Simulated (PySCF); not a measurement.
What settings do to a single point of [Bi(CN)2]+

The sound run of [Bi(CN)2]+ (singlet) uses PySCF 2.14.0, RKS TPSS, Bi def2-SVP with ECP60, C def2-SVP, N def2-SVP; non-relativistic Hamiltonian with scalar-relativistic core potentials where named; density fitting; no spin-orbit coupling, grid (50, 194), threshold 1e-8 Eh and 55 cycles, at the relaxed geometry:

```xyz
5

Bi    0.6586    1.2882    0.0000
C    -0.0362   -0.0707    1.5776
N    -0.3809   -0.7449    2.4813
C    -0.0362   -0.0707   -1.5776
N    -0.3809   -0.7449   -2.4813
```

There Bi1 has a Mulliken charge of 1.32 e and the dipole about the centre of mass is 3.88 D. Each run below changes one thing and starts from free metal ions and neutral atoms unless it says otherwise; with 55 cycles, smearing, a level shift and second-order steps follow where DIIS fails, and their cycles count. Energy shifts count from the sound run.

```csv
change,outcome,cycles,energy shift (eV),largest force component (eV/Å),charge on Bi1 (e),dipole about the centre of mass (D)
threshold 0.001,converged,6,0.0017,0.06,1.33,4.02
```

Task: One further run converged with energy shift (eV) 0.93, largest force component (eV/Å) 7.40, charge on Bi1 (e) 1.23, dipole about the centre of mass (D) 3.42. Which change was it?
A. start from a density of up to 30 smeared cycles (not counted)
B. charge changed by +1, spin kept, limit 74 cycles
C. all coordinates × 0.94

Result: C.

Task: And the other changes listed?

Result: 
| change | outcome | cycles | energy shift (eV) | largest force component (eV/Å) | charge on Bi1 (e) | dipole about the centre of mass (D) |
| --- | --- | --- | --- | --- | --- | --- |
| start from a density of up to 30 smeared cycles (not counted) | converged | 8 | 0.0000 | 0.01 | 1.32 | 3.88 |
| charge changed by +1, spin kept, limit 74 cycles | refused | – | – | – | – | – |

Forces carry noise of the integration grid, about 0.01 to 0.03 eV/Å.

No frequency check is given that shows the relaxed geometry to be a minimum.

Run times: 5 of the runs behind this (PySCF; inputs of 5 atoms) needed 1.8 to 46 s of wall time each (median 2.3 s), on 2 threads of AMD EPYC 9R45 (Zen 5). The hosts were shared with other jobs.
